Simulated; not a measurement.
Spin states of [C3H9OSi]+, started from a rough xTB geometry. Each multiplicity (1, 3) was relaxed separately from this start (or a copy with other small noise):

```xyz
14

C      2.2481    -0.7936     0.1735
O      1.1579     0.0429     0.2093
Si    -0.4065     0.2496    -0.0130
C     -0.9241     2.0143     0.3902
C     -1.4844    -1.1887    -0.6249
H      2.0404    -1.7448    -0.2493
H      2.6669    -0.8902     1.2323
H      3.0558    -0.3171    -0.3853
H     -1.6301     2.4210    -0.3276
H     -1.4295     1.9864     1.4165
H     -0.0328     2.6097     0.4404
H     -2.1473    -1.5455     0.1641
H     -0.9604    -2.0399    -1.0097
H     -2.1541    -0.8039    -1.4167
```

Charge 1. Energies are electronic, without zero-point terms. Only these multiplicities were tried. The multiplicity alone is fixed; the spatial state is the one that the search reached.

**Question.** What spin state does PBE0/def2-TZVP (unrestricted) prefer here?

**Answer.** Singlet < triplet. The singlet lies lowest; the triplet follows 76.8 kcal/mol above it.

```tsv
state	ΔE (kcal/mol)	<S²>	point group	bonding	Hessian
singlet	0.0	0.00	Cs	same bonds	not proven a minimum (small imaginary modes left: 32i cm⁻¹)
triplet	76.8	2.01	Cs	same bonds	minimum
```

- singlet: Bonds (Å): C1–O2 1.435, C1–H6 1.090, C1–H7 1.088, C1–H8 1.088, O2–Si3 1.571, Si3–C4 1.817, Si3–C5 1.822, C4–H9 1.095 (the first ones only); angles (°): O2–C1–H6 111.2, O2–C1–H7 107.5, O2–C1–H8 107.5, H6–C1–H7 110.3, H6–C1–H8 110.3, H7–C1–H8 109.8, C1–O2–Si3 137.5, O2–Si3–C4 115.0 (the first ones only).
- triplet: Bond lengths (Å): C1–O2 1.418, C1–H6 1.090, C1–H7 1.093, C1–H8 1.093, O2–Si3 1.618, Si3–C4 1.974, Si3–C5 1.972, C4–H9 1.089 (the first ones only); angles (°): O2–C1–H6 111.6, O2–C1–H7 107.7, O2–C1–H8 107.7, H6–C1–H7 110.7, H6–C1–H8 110.8, H7–C1–H8 108.1, C1–O2–Si3 137.3, O2–Si3–C4 104.5 (the first ones only).
